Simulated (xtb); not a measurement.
C4H9ClSi, SMILES [SiH3]C[C@@H]1C[C@@H]1Cl. All values are semi-empirical tight-binding results from xtb (GFN2-xTB unless named), good for trends rather than for accurate numbers. Coordinates come from a GFN2-xTB optimisation. The structure was generated by enumeration; whether it is a known compound was not checked. Other conformers were not sampled.

Question: Estimate the properties. (An estimate is asked for; the answer gives what the named calculation found.)

Answer: 
| Quantity | Value |
|---|---|
| orbital gap | 5.66 eV |
| dipole moment | 1.92 D |
| zero-point energy | 70.7 kcal/mol |
| G − E(el) at 298.15 K (modified RRHO) | 50.0 kcal/mol |
| static polarisability (D4 model) | 86.8 bohr³ |
| solvation energy, GFN2-xTB/ALPB(water) | -1.1 kcal/mol |
| solvation energy, GFN2-xTB/ALPB(octanol) | -4.6 kcal/mol |
